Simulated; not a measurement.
Values are calculated unless marked as measured or tabulated.
Kinetic energies: the exact non-interacting value of the Kohn-Sham orbitals and orbital-free approximations, as 100 (|E| - |E exact|)/|E exact|, negative where the magnitude is too small. Species: Hf4+ [Xe] 4f14; Sb [Kr] 4d10 5s2 5p3; Tc+ [Kr] 4d5 5s1; Ag [Kr] 4d10 5s1. Level of theory: non-relativistic Kohn-Sham, exchange-only B88, spin-polarised, spherical densities, point nucleus (a radial shooting solver on a logarithmic mesh with Libxc functionals). Every spin shell is full or empty, so the densities are truly spherical. Functionals are evaluated on that one density, not self-consistently.

| functional | Hf4+ | Sb | Tc+ | Ag |
|---|---|---|---|---|
| exact (hartree) | 14319.2 | 6313.48 | 4204.63 | 5197.77 |
| Thomas-Fermi | -4.83 | -5.26 | -5.53 | -5.39 |
| von Weizsacker | -63.27 | -58.72 | -56.29 | -57.60 |
| TF + vW | +31.90 | +36.02 | +38.17 | +37.01 |
| TF + vW/5 | +2.51 | +3.00 | +3.21 | +3.09 |
| LC94 | -0.04 | +0.07 | +0.08 | +0.07 |
| APBEK | -0.01 | +0.12 | +0.14 | +0.13 |
| Thakkar | -0.80 | -0.57 | -0.51 | -0.55 |
| Pearson | -0.92 | -0.91 | -0.96 | -0.93 |
| LKT | +16.53 | +19.04 | +20.36 | +19.64 |
| PG1 | +12.89 | +14.95 | +16.04 | +15.45 |
| DePristo-Kress | -0.24 | -0.09 | -0.06 | -0.08 |
| Ernzerhof | -0.53 | -0.40 | -0.37 | -0.39 |

Cost: 4 timed runs behind this needed 0.29 to 0.38 s of wall time each, on one thread (processor not recorded).
